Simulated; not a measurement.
H2OSi, SMILES `O[SiH]` (charge 0, multiplicity 3).

Cartesian coordinates (Å):
```xyz
4

O     -0.8724    -0.1179     0.3856
Si     0.6101     0.5782     0.1535
H     -1.4723    -0.1063    -0.3636
H      1.7347    -0.3539    -0.1754
```
Charge 0, spin multiplicity 3.

Problem. Give the CASSCF energy and the corrected energy for frozen-core SC-NEVPT2@CASSCF(2e,2o)/cc-pVTZ // PBE0-D3(BJ)/def2-TZVP.

Solution. 
- CASSCF energy: -364.9554 Ha (equal to the ROHF energy, since a triplet with two electrons in two orbitals is a single configuration)
- corrected energy: -365.2809 Ha
